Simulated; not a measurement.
W3+, 71 electrons, occupied as [Kr] 4d10 4f14 5s2 5p5.5 5d3 6d0.5 (fractional occupations, a model configuration). Method: Dirac Kohn-Sham, LDA (Slater exchange, Perdew-Wang correlation), spin-unpolarised, spherical densities, point nucleus; open shells fill j = l - 1/2 first; computed with a radial shooting solver on a logarithmic mesh with Libxc functionals.

Unscreened Slater integrals over Kohn-Sham orbitals (hartree). Large and small components are both included. Empty in this configuration: 5d5/2.

\begin{tabular}{lr}
integral & value \\ \hline
F0(6d3/2,6d3/2) & 0.20721 \\
F2(6d3/2,6d3/2) & 0.11216 \\
F0(6d3/2,5d3/2) & 0.26234 \\
F2(6d3/2,5d3/2) & 0.068407 \\
G0(6d3/2,5d3/2) & 0.017530 \\
G2(6d3/2,5d3/2) & 0.022770 \\
F0(6d3/2,4f7/2) & 0.28498 \\
F2(6d3/2,4f7/2) & 0.028879 \\
G3(6d3/2,4f7/2) & 0.0086934 \\
G5(6d3/2,4f7/2) & 0.0069796 \\
F0(6d3/2,4f5/2) & 0.28517 \\
F2(6d3/2,4f5/2) & 0.028449 \\
G1(6d3/2,4f5/2) & 0.0089034 \\
G3(6d3/2,4f5/2) & 0.0085118 \\
F0(6d3/2,5d5/2) & 0.26144 \\
F2(6d3/2,5d5/2) & 0.069678 \\
G2(6d3/2,5d5/2) & 0.022718 \\
G4(6d3/2,5d5/2) & 0.018854 \\
F0(5d3/2,5d3/2) & 0.53613 \\
F2(5d3/2,5d3/2) & 0.28130 \\
F0(5d3/2,4f7/2) & 0.68629 \\
F2(5d3/2,4f7/2) & 0.16712 \\
G3(5d3/2,4f7/2) & 0.057736 \\
G5(5d3/2,4f7/2) & 0.044932 \\
F0(5d3/2,4f5/2) & 0.68739 \\
F2(5d3/2,4f5/2) & 0.16471 \\
G1(5d3/2,4f5/2) & 0.064063 \\
G3(5d3/2,4f5/2) & 0.056032 \\
F0(5d3/2,5d5/2) & 0.52934 \\
F2(5d3/2,5d5/2) & 0.27770 \\
G2(5d3/2,5d5/2) & 0.27745 \\
G4(5d3/2,5d5/2) & 0.18412 \\
F0(4f7/2,4f7/2) & 1.5139 \\
F2(4f7/2,4f7/2) & 0.73073 \\
F4(4f7/2,4f7/2) & 0.46073 \\
F6(4f7/2,4f7/2) & 0.33211 \\
F0(4f7/2,4f5/2) & 1.5252 \\
F2(4f7/2,4f5/2) & 0.73633 \\
F4(4f7/2,4f5/2) & 0.46431 \\
G2(4f7/2,4f5/2) & 0.73349 \\
G4(4f7/2,4f5/2) & 0.46260 \\
G6(4f7/2,4f5/2) & 0.33349 \\
F0(4f7/2,5d5/2) & 0.67074 \\
F2(4f7/2,5d5/2) & 0.15898 \\
F4(4f7/2,5d5/2) & 0.075277 \\
G1(4f7/2,5d5/2) & 0.061287 \\
G3(4f7/2,5d5/2) & 0.053747 \\
G5(4f7/2,5d5/2) & 0.041964 \\
F0(4f5/2,4f5/2) & 1.5368 \\
F2(4f5/2,4f5/2) & 0.74218 \\
F4(4f5/2,4f5/2) & 0.46807 \\
F0(4f5/2,5d5/2) & 0.67177 \\
F2(4f5/2,5d5/2) & 0.15666 \\
F4(4f5/2,5d5/2) & 0.073687 \\
G1(4f5/2,5d5/2) & 0.058796 \\
G3(4f5/2,5d5/2) & 0.052032 \\
G5(4f5/2,5d5/2) & 0.040727 \\
F0(5d5/2,5d5/2) & 0.52286 \\
F2(5d5/2,5d5/2) & 0.27455 \\
F4(5d5/2,5d5/2) & 0.18219 \\
\end{tabular}

Time and hardware: the calculation behind this took 0.28 s on one thread (processor not recorded).
